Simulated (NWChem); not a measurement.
Species: CH₅F₂InO; SMILES of its parts CO.[F][InH][F]

```xyz
10

In     0.0414    -0.6490    -0.2301
H      0.0337    -1.6469    -1.5964
F      1.6072    -0.1192     0.8376
F     -1.5397    -0.3517     0.9631
C      0.2912     2.5771    -0.0247
O     -0.5920     1.5430    -0.4531
H     -0.2874     3.4469     0.3199
H      0.8898     2.8788    -0.8941
H      0.9649     2.2174     0.7674
H     -1.2497     1.3362     0.2466
```
Atoms are numbered in this order, from 1.

Computed with NWChem. All runs use the structure optimised with PBE0/def2-SVP. No frequency run checked for a minimum. def2 effective core potentials on In; no spin-orbit coupling. B3LYP is NWChem's, with the RPA form of VWN correlation. Vertical excitations in the gas phase; the lowest state need not have the same character in each row.

For level B3LYP/def2-SVP, full TDDFT:

```
Property                                  Value
----------------------------------------  -----
lowest excitation, singlet (eV)            6.72
lowest state with f > 0.02, singlet (eV)   6.83
orbital gap (eV)                           7.78
```

Problem. Estimate the same quantities for level PBE/def2-SVP, full TDDFT.

Solution. 
- lowest excitation, singlet (eV) = 5.79
- lowest state with f > 0.02, singlet (eV) = 5.99
- orbital gap (eV) = 5.65
